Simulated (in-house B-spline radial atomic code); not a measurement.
Inner levels of meitnerium as electrons are removed. A shift is the extra binding of the orbital against the neutral atom ([Rn] 5f14 6d3/2(4) 6d5/2(3) 7s2). The density at the nucleus is averaged over the nuclear charge. Computed with an all-electron radial atomic-structure program (B-spline basis): Dirac-Hartree-Fock, jj configuration that fills j = l - 1/2 first, finite nuclei.

For ions that NIST doesn't list, the configuration is carried over from the isoelectronic series.

A number in brackets counts the electrons of a j subshell.

```tsv
ion	configuration	shift of 2s1/2 (eV)	shift of 4p1/2 (eV)	shift of 3d3/2 (eV)	radius of 2s1/2 (bohr)	radius of 4p1/2 (bohr)	radius of 3d3/2 (bohr)	Σ<r²> (bohr²)	change of density at nucleus (bohr⁻³)
Mt34+	[Xe] 4f14 5d3/2(4) 5d5/2(3)	1059.25	1024.08	1053.1	0.042439	0.23534	0.10815	7.5143	-7378.9
Mt35+	[Xe] 4f14 5d3/2(4) 5d5/2(2)	1113.48	1073.41	1105.53	0.042439	0.23522	0.10813	7.1055	-5930.6
Mt36+	[Xe] 4f14 5d3/2(4) 5d5/2(1)	1168.45	1123.29	1158.63	0.042438	0.2351	0.1081	6.7062	-4445.9
Mt37+	[Xe] 4f14 5d3/2(4)	?	?	?	?	?	?	?	?
Mt38+	[Xe] 4f14 5d3/2(3)	1282.38	1225.17	1267.42	0.042436	0.23488	0.10807	5.9519	-1206.1
Mt39+	[Xe] 4f14 5d3/2(2)	1341.38	1277.15	1323.11	0.042435	0.23478	0.10805	5.5959	551.2
Mt40+	[Xe] 4f14 5d3/2(1)	?	?	?	?	?	?	?	?
Mt41+	[Xe] 4f14	?	?	?	?	?	?	?	?
Mt42+	[Kr] 4d10 4f14 5s2 5p1/2(2) 5p3/2(3)	1523.25	1437.37	1494.88	0.042431	0.23442	0.10799	4.5866	6427
Mt43+	[Kr] 4d10 4f14 5s2 5p1/2(2) 5p3/2(2)	1585.51	1492.48	1553.89	0.042429	0.23428	0.10797	4.2718	8711.4
Mt44+	[Kr] 4d10 4f14 5s2 5p1/2(2) 5p3/2(1)	1648.41	1548.03	1613.44	0.042428	0.23413	0.10794	3.9626	11034.2
Mt45+	[Kr] 4d10 4f14 5s2 5p1/2(2)	1711.94	1604.04	1673.55	0.042426	0.23397	0.10792	3.6587	13396.1
Mt46+	[Kr] 4d10 4f14 5s2 5p1/2(1)	1783.24	1663.74	1739.91	0.042423	0.23406	0.10789	3.4162	6776.4
Mt47+	[Kr] 4d10 4f14 5s2	1855.26	1723.9	1806.86	0.04242	0.23393	0.10785	3.1778	-22.5
Mt48+	[Kr] 4d10 4f14 5s1	1926.16	1786.23	1874.47	0.042419	0.23372	0.10782	2.9465	-43003.9
```

(1) Fill in the row of Mt37+.

(2) Fill in the row of Mt40+.

(3) Fill in the row of Mt41+.

Answers

(1) shift of 2s1/2 (eV): 1224.15; shift of 4p1/2 (eV): 1173.72; shift of 3d3/2 (eV): 1212.39; radius of 2s1/2 (bohr): 0.042437; radius of 4p1/2 (bohr): 0.23497; radius of 3d3/2 (bohr): 0.10808; Σ<r²> (bohr²): 6.316; change of density at nucleus (bohr⁻³): -2924.8.

(2) shift of 2s1/2 (eV): 1401.13; shift of 4p1/2 (eV): 1329.66; shift of 3d3/2 (eV): 1379.44; radius of 2s1/2 (bohr): 0.042434; radius of 4p1/2 (bohr): 0.23467; radius of 3d3/2 (bohr): 0.10804; Σ<r²> (bohr²): 5.2477; change of density at nucleus (bohr⁻³): 2347.

(3) shift of 2s1/2 (eV): 1461.63; shift of 4p1/2 (eV): 1382.71; shift of 3d3/2 (eV): 1436.43; radius of 2s1/2 (bohr): 0.042433; radius of 4p1/2 (bohr): 0.23456; radius of 3d3/2 (bohr): 0.10802; Σ<r²> (bohr²): 4.907; change of density at nucleus (bohr⁻³): 4181.5.

Time and hardware: 16 timed runs behind this took 0.66 to 2.1 s of wall time each (median 0.95 s), on one thread (processor not recorded).
